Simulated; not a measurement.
Basis sets compared for Ni(tmeda)(SMe)2 (C₈H₂₂N₂NiS₂). Charge 0, multiplicity 1. Geometry PBE-D4/def2-SVP. The program on 2 threads of AMD EPYC 7R13 on a shared host and a share (18 GiB) of an NVIDIA H100 80GB HBM3; times are rough, and most runs start from earlier orbitals.

```xyz
35

Ni   -0.5214   -0.0207    0.0720
N     0.7792    1.0788   -1.0617
C     0.6635    0.6194   -2.4601
C     0.4759    2.5226   -0.9968
C     2.1217    0.8098   -0.5000
C     2.2311   -0.6500   -0.1069
N     1.1157   -1.0112    0.7964
C     1.3526   -0.5482    2.1782
C     0.9122   -2.4738    0.8008
H     1.3766    1.1672   -3.1210
H    -0.3751    0.8067   -2.7962
H     0.8662   -0.4656   -2.5317
H     1.2020    3.1083   -1.6081
H     0.5245    2.8632    0.0553
H    -0.5587    2.6643   -1.3689
H     2.2489    1.4565    0.3911
H     2.9275    1.0916   -1.2186
H     3.2204   -0.8645    0.3623
H     2.1579   -1.2947   -1.0056
H     2.2569   -1.0363    2.6136
H     0.4616   -0.8076    2.7830
H     1.4876    0.5493    2.2036
H     1.8182   -2.9991    1.1848
H     0.0313   -2.6873    1.4390
H     0.6970   -2.8198   -0.2284
S    -1.8470   -0.9790    1.5281
C    -2.9222   -2.1200    0.5884
H    -3.4277   -1.5602   -0.2240
H    -3.6797   -2.5314    1.2863
H    -2.3536   -2.9677    0.1503
S    -2.2608    0.8259   -0.9552
C    -3.1060    1.9039    0.2550
H    -3.3276    1.3209    1.1715
H    -4.0531    2.2569   -0.2015
H    -2.4956    2.7919    0.5246
```

Single mean-field runs in def2-TZVP are fitted with def2-universal-jkfit. The restricted singlet is unstable towards broken spin symmetry in Hartree–Fock (as tested in another run); at PBE-D4/def2-SVP, PBE-D4/def2-TZVP, PBE0-D4/def2-SVP, PBE0-D4/def2-TZVP this wasn't settled.

Binding counts from free atoms (Ni triplet, N quartet, C triplet, H doublet, S triplet) in the same basis, without a counterpoise term.

| level | functions | energy (Eh) | HOMO (eV) | LUMO (eV) | binding per atom (eV) | wall time |
| --- | --- | --- | --- | --- | --- | --- |
| PBE-D4/def2-SVP | 317 | -2730.4969 | -3.27 | -1.73 | 4.04 | 3.7 s |
| PBE0-D4/def2-SVP | 317 | -2730.6096 | -4.71 | -0.48 | 3.95 | 4 s |

Task: Estimate the rows for PBE-D4/def2-TZVP (with forces), PBE0-D4/def2-TZVP.

Result: 
```
                         level  functions  energy (Eh)  HOMO (eV)  LUMO (eV)  binding per atom (eV)  wall time
PBE-D4/def2-TZVP (with forces)        561   -2731.4572      -3.56      -2.04                   3.98      6.5 s
             PBE0-D4/def2-TZVP        561   -2731.5457      -4.90      -0.83                   3.89      7.5 s
```
